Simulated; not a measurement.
Trial structure: Tellurium hexafluoride (intended: SMILES F[Te](F)(F)(F)(F)F), every atom displaced at random, sigma 0.10 A.

```xyz
7

F      1.0188    -1.5807    -0.3837
Te     0.1442     0.0515    -0.1213
F      1.3893     1.3622    -0.5885
F     -1.3022    -1.1831     0.6185
F     -0.9886     0.0585    -1.7001
F      0.8520    -0.1657     1.6509
F     -1.1134     1.4572     0.5242
```
Charge 0, spin multiplicity 1.

Task: Does this structure survive relaxation with PBE0/def2-TZVP with def2 ECPs, restricted as run, and what comes out?

Result: After 5 energy evaluations the energy has fallen by 41.9 kcal/mol and the intended bonds are there. The end point (Oh): minimum.

Final geometry:
```xyz
7

F      1.0178    -1.4206    -0.5428
Te     0.0000     0.0000     0.0000
F      1.2863     1.1527    -0.6045
F     -1.2863    -1.1527     0.6045
F     -0.8112     0.0453    -1.6397
F      0.8113    -0.0453     1.6397
F     -1.0178     1.4206     0.5428
```

Bonds are judged by distance (1.2 times the sum of covalent radii, 1.32 for bridging hydrogen, 1.5 where pieces are held stiffly; atoms across a flat four-ring of two O, N, S or halogen bridges, and doubly bridged s-block atoms, are not joined).
